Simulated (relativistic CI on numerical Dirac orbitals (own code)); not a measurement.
**Energy levels of Rg³⁶⁺**

Calculated at this level of theory: Dirac-Coulomb-Breit CI, separate exchange-only KLI orbitals for each configuration, model QED, unscaled Slater integrals (own radial code, finite nucleus).

CI space (outside the closed core [Kr] 4d10 4f14): 5s²5p⁶5d⁷, 5s²5p⁶5d⁶5f, 5s²5p⁵5d⁸, 5s²5p⁴5d⁹, 5s²5p⁶5d⁶5g, 5s²5p⁶5d⁶6s, 5s5p⁶5d⁸, 5s²5p⁶5d⁵5f6s, 5s²5p⁶5d⁶6p, 5s²5p⁶5d⁵6s², 5p⁶5d⁹, 5s²5p⁶5d⁶6d, 5s²5p⁶5d⁵6p², 5s5p⁵5d⁹, 5s²5p⁶5d⁶7s, 5s5p⁶5d⁶6s². Levels of other configurations are missing.

The lowest level is 5s²5p⁶5d⁷ ⁴F9/2, with 55 % of that term; Hund's rules for 5s²5p⁶5d⁷ give ⁴F with J = 9/2, in agreement.

| No. | Configuration | Term | J | E (eV) | % | Landé g | jj configuration (%) |
| --- | --- | --- | --- | --- | --- | --- | --- |
| 1 | 5s²5p⁶5d⁷ | ⁴F | 9/2 | 0.000 | 55 | 1.216 | 5d5/2^3 (99) |
| 2 | 5s²5p⁶5d⁷ | ²P | 3/2 | 3.529 | 49 | 1.211 | 5d5/2^3 (99) |
| 3 | 5s²5p⁶5d⁷ | ²D | 5/2 | 6.108 | 52 | 1.216 | 5d5/2^3 (99) |
| 4 | 5s²5p⁶5d⁷ | ⁴F | 7/2 | 34.752 | 83 | 1.178 | 5d3/2^3 5d5/2^4 (100) |
| 5 | 5s²5p⁶5d⁷ | ⁴F | 9/2 | 37.173 | 39 | 1.119 | 5d3/2^3 5d5/2^4 (99) |
| 6 | 5s²5p⁶5d⁷ | ⁴P | 3/2 | 37.591 | 37 | 1.048 | 5d3/2^3 5d5/2^4 (100) |
| 7 | 5s²5p⁶5d⁷ | ⁴P | 5/2 | 38.363 | 57 | 1.378 | 5d3/2^3 5d5/2^4 (99) |
| 8 | 5s²5p⁶5d⁷ | ²P | 1/2 | 38.689 | 50 | 1.656 | 5d3/2^3 5d5/2^4 (100) |
| 9 | 5s²5p⁶5d⁷ | ²H | 11/2 | 40.189 | 100 | 1.087 | 5d3/2^3 5d5/2^4 (100) |
| 10 | 5s²5p⁶5d⁷ | ²F | 7/2 | 41.965 | 60 | 1.047 | 5d3/2^3 5d5/2^4 (99) |
| 11 | 5s²5p⁶5d⁷ | ²F | 5/2 | 42.790 | 57 | 1.020 | 5d3/2^3 5d5/2^4 (99) |
| 12 | 5s²5p⁶5d⁷ | ²D | 3/2 | 48.587 | 89 | 0.817 | 5d3/2^3 5d5/2^4 (99) |
| 13 | 5s²5p⁶5d⁷ | ⁴F | 5/2 | 71.873 | 68 | 1.088 | 5d3/2^2 5d5/2^5 (99) |
| 14 | 5s²5p⁶5d⁷ | ⁴P | 3/2 | 73.020 | 37 | 1.141 | 5d3/2^2 5d5/2^5 (99) |
| 15 | 5s²5p⁶5d⁷ | ⁴P | 1/2 | 74.878 | 50 | 1.673 | 5d3/2^2 5d5/2^5 (100) |
| 16 | 5s²5p⁶5d⁷ | ²H | 9/2 | 75.312 | 56 | 1.007 | 5d3/2^2 5d5/2^5 (100) |
| 17 | 5s²5p⁶5d⁷ | ²G | 7/2 | 75.830 | 47 | 1.033 | 5d3/2^2 5d5/2^5 (99) |
| 18 | 5s²5p⁶5d⁷ | ²D | 5/2 | 83.406 | 65 | 1.167 | 5d3/2^2 5d5/2^5 (99) |
| 19 | 5s²5p⁶5d⁷ | ²D | 3/2 | 111.334 | 50 | 0.829 | 5d3/2 5d5/2^6 (99) |
| 20 | 5s²5p⁶5d⁶5f | ⁴G° | 9/2 | 196.334 | 17 | 1.139 | 5d5/2^2 5f5/2 (79) |
| 21 | 5s²5p⁶5d⁶5f | ⁴F° | 7/2 | 197.741 | 17 | 1.192 | 5d5/2^2 5f5/2 (82) |
| 22 | 5s²5p⁵5d⁸ | ⁴G° | 11/2 | 198.388 | 82 | 1.244 | 5p3/2^3 5d5/2^4 (91) |
| 23 | 5s²5p⁵5d⁸ | ²D° | 5/2 | 198.796 | 31 | 1.163 | 5p3/2^3 5d5/2^4 (55) |
| 24 | 5s²5p⁶5d⁶5f | ⁴H° | 11/2 | 199.195 | 22 | 1.138 | 5d5/2^2 5f5/2 (90) |
| 25 | 5s²5p⁶5d⁶5f | ⁴D° | 1/2 | 199.353 | 31 | 0.709 | 5d5/2^2 5f5/2 (57) |
| 26 | 5s²5p⁶5d⁶5f | ⁴D° | 3/2 | 200.483 | 24 | 0.975 | 5d5/2^2 5f5/2 (84) |
| 27 | 5s²5p⁵5d⁸ | ⁴F° | 9/2 | 200.640 | 32 | 1.162 | 5p3/2^3 5d5/2^4 (55) |
| 28 | 5s²5p⁵5d⁸ | ²D° | 5/2 | 200.950 | 18 | 1.292 | 5d5/2^2 5f5/2 (57) |
| 29 | 5s²5p⁶5d⁶5f | ⁴P° | 3/2 | 201.167 | 19 | 1.524 | 5d5/2^2 5f5/2 (89) |
| 30 | 5s²5p⁵5d⁸ | ²F° | 7/2 | 201.681 | 46 | 1.237 | 5p3/2^3 5d5/2^4 (88) |
| 31 | 5s²5p⁶5d⁶5f | ⁴F° | 5/2 | 201.915 | 23 | 1.036 | 5d5/2^2 5f5/2 (90) |
| 32 | 5s²5p⁶5d⁶5f | ⁴H° | 13/2 | 202.405 | 21 | 1.112 | 5d5/2^2 5f5/2 (89) |
| 33 | 5s²5p⁶5d⁶5f | ⁴D° | 1/2 | 202.650 | 29 | 0.850 | 5d5/2^2 5f5/2 (37) |
| 34 | 5s²5p⁶5d⁶5f | ²G° | 9/2 | 204.079 | 22 | 1.064 | 5d5/2^2 5f5/2 (95) |
| 35 | 5s²5p⁶5d⁶5f | ²G° | 7/2 | 204.960 | 20 | 1.053 | 5d5/2^2 5f5/2 (90) |
| 36 | 5s²5p⁶5d⁶5f | ²F° | 7/2 | 207.794 | 17 | 1.171 | 5d5/2^2 5f7/2 (52) |
| 37 | 5s²5p⁶5d⁶5f | ²D° | 3/2 | 208.779 | 23 | 1.070 | 5d5/2^2 5f7/2 (53) |
| 38 | 5s²5p⁶5d⁶5f | ⁴H° | 13/2 | 209.236 | 36 | 1.160 | 5d5/2^2 5f7/2 (88) |
| 39 | 5s²5p⁶5d⁶5f | ⁴I° | 15/2 | 210.505 | 42 | 1.189 | 5d5/2^2 5f7/2 (98) |
| 40 | 5s²5p⁶5d⁶5f | ²F° | 5/2 | 210.515 | 27 | 0.955 | 5d5/2^2 5f5/2 (79) |
| 41 | 5s²5p⁵5d⁸ | ²D° | 5/2 | 212.279 | 34 | 1.150 | 5p3/2^3 5d5/2^4 (61) |
| 42 | 5s²5p⁵5d⁸ | ⁴D° | 7/2 | 213.233 | 16 | 1.279 | 5d5/2^2 5f7/2 (40) |
| 43 | 5s²5p⁵5d⁸ | ²P° | 3/2 | 213.455 | 50 | 1.256 | 5p3/2^3 5d5/2^4 (87) |
| 44 | 5s²5p⁶5d⁶5f | ⁴G° | 11/2 | 213.520 | 38 | 1.195 | 5d5/2^2 5f7/2 (94) |
| 45 | 5s²5p⁶5d⁶5f | ⁴F° | 9/2 | 214.094 | 32 | 1.193 | 5d5/2^2 5f7/2 (96) |

Energies count from the lowest computed level; ° marks odd parity. Filled j subshells are mostly left out of the jj labels.

The mean weight of the leading LS term, summed over parents, in these 45 levels is 42 %, and that of the leading jj configuration (from the same eigenvectors) 86 %, so jj coupling describes them better and the LS labels are nominal.

At this charge energies of transitions that change n are usually good to better than 1 %, and those within a shell (Δn = 0) to a few per cent. Terms inside the open d or f shell come out 10 to 20 % too wide with unscaled integrals.

LS names give the leading component of a level, which can be under half, so a name can repeat, a term be missing and a line seem to break the LS rules.

The calculation behind this took 4.3 s on one thread (processor not recorded).
